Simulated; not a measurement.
**Question.** Predict a relaxed structure of Au(NCMe)(SH) (C2H4AuNS), charge 0, singlet, at PBE-D4/def2-SVP.

**Answer.** 
```xyz
9

Au    0.977    1.262    1.574
N     0.012    0.111    0.236
C    -0.549   -0.555   -0.544
C    -1.251   -1.381   -1.508
H    -2.264   -1.626   -1.132
H    -0.699   -2.326   -1.682
H    -1.352   -0.845   -2.474
S     2.003    2.556    3.136
H     3.123    2.804    2.394
```
The metal has 2 neighbours: N 2.01 Å, S 2.27 Å. This is one stationary point.

In the def2 sets Au takes a core potential; there is no spin–orbit coupling.

Timing: the PBE-D4/def2-SVP relaxation behind this (9 atoms in its input) needed 6.5 s on 4 threads of Intel Xeon Platinum 8581C. The host was shared, and the program was a development build.
